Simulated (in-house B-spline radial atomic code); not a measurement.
Ionisation energies along the 75-electron series, configuration [Xe] 4f14 5d7, as differences of self-consistent energies. NIST's values go from ground level to ground level; the uncertainty of those that are theory runs from under 0.1 % in few-electron ions to several per cent in heavy many-electron ones. Computed with a B-spline radial code for spherical atoms: non-relativistic Hartree-Fock, average of the configuration, point nuclei.

For ions that NIST doesn't list, the configuration is carried over from the isoelectronic series.

This level leaves out relativity, spin-orbit splitting included, which matters for heavy ions.

```csv
ion,configuration after,ionisation energy (eV),IE/(q+1)² (eV),-ε less Coulomb ΔSCF (eV),tabulated value (eV),tabulated kind,computed minus tabulated (eV)
Hs33+,[Xe] 4f14 5d6,1113.7,0.96343,0.9211,1101,tabulated theory,12.7
Mt34+,[Xe] 4f14 5d6,1167.3,0.95293,0.92268,1154,tabulated theory,13.3
Ds35+,[Xe] 4f14 5d6,1222.1,0.94297,0.92428,1208,tabulated theory,14.1
Rg36+,[Xe] 4f14 5d6,1277.9,0.93349,0.92591,-,-,-
Cn37+,[Xe] 4f14 5d6,?,?,?,-,-,-
Fl39+,[Xe] 4f14 5d6,?,?,?,-,-,-
Mc40+,[Xe] 4f14 5d6,?,?,?,-,-,-
Lv41+,[Xe] 4f14 5d6,1574.0,0.89228,0.9343,-,-,-
Ts42+,[Xe] 4f14 5d6,1636.5,0.88508,0.936,-,-,-
Og43+,[Xe] 4f14 5d6,1700.2,0.87819,0.93769,-,-,-
```

Question: Fill in the row of Cn37+.

Answer: ionisation energy (eV): 1334.9; IE/(q+1)² (eV): 0.92446; -ε less Coulomb ΔSCF (eV): 0.92757.

Question: Fill in the row of Fl39+.

Answer: ionisation energy (eV): 1452.2; IE/(q+1)² (eV): 0.90764; -ε less Coulomb ΔSCF (eV): 0.93091.

Question: Fill in the row of Mc40+.

Answer: ionisation energy (eV): 1512.5; IE/(q+1)² (eV): 0.89979; -ε less Coulomb ΔSCF (eV): 0.9326.

Timing: 20 timed runs behind this took 0.07 to 0.18 s of wall time each (median 0.11 s), on one thread (processor not recorded).
